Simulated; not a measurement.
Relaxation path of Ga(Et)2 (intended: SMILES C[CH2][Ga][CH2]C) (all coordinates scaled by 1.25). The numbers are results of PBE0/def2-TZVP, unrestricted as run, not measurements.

```xyz
15

Ga     0.6083     1.1383     1.0700
C      2.2862    -1.0321     1.3720
C      1.4331    -2.5636     0.6268
H      2.5549    -1.2337     2.6993
H      3.4775    -0.7927     0.7396
H      1.1979    -2.3849    -0.7044
H      0.2340    -2.7929     1.2380
H      2.2021    -3.6829     0.7718
C     -1.6626     0.9586    -0.5054
C     -1.9705     2.6278    -1.3725
H     -2.7375     0.6205     0.2734
H     -1.4872    -0.0372    -1.4292
H     -0.9210     2.9460    -2.1865
H     -2.1124     3.6304    -0.4551
H     -3.1028     2.5985    -2.1377
```
Charge 0, spin multiplicity 2.

Energy above the end point at the optimiser's evaluations (trial steps that it rejected included):

```
evaluation | kcal/mol
        1 | ############################## 292.38
        2 | ############ 115.22
        3 | ##### 48.98
        4 | #### 36.47
        5 | ### 25.79
        6 | # 13.47
        7 | # 5.98
        8 |  4.71
        9 |  1.12
       10 |  0.55
       11 |  0.27
       12 |  0.15
       13 |  0.09
       14 |  0.05
       15 |  0.03
       16 |  0.01
       17 |  0.00
       18 |  0.00
       19 |  0.00
       20 |  0.00
```

Distances along the way (Å):

| evaluation | Ga1–C9 | Ga1–C2 | C9–C10 |
|---|---|---|---|
| 1 | 2.77 | 2.76 | 1.91 |
| 4 | 2.59 | 2.47 | 1.51 |
| 8 | 2.05 | 1.89 | 1.53 |
| 12 | 2.01 | 2.02 | 1.52 |
| 16 | 2.01 | 2.02 | 1.52 |
| 20 | 2.01 | 2.01 | 1.52 |

Outcome: the intended bonds are there; very flat minimum (lowest mode 8 cm⁻¹; its symmetry is not resolved) (C1). <S²> = 0.75.
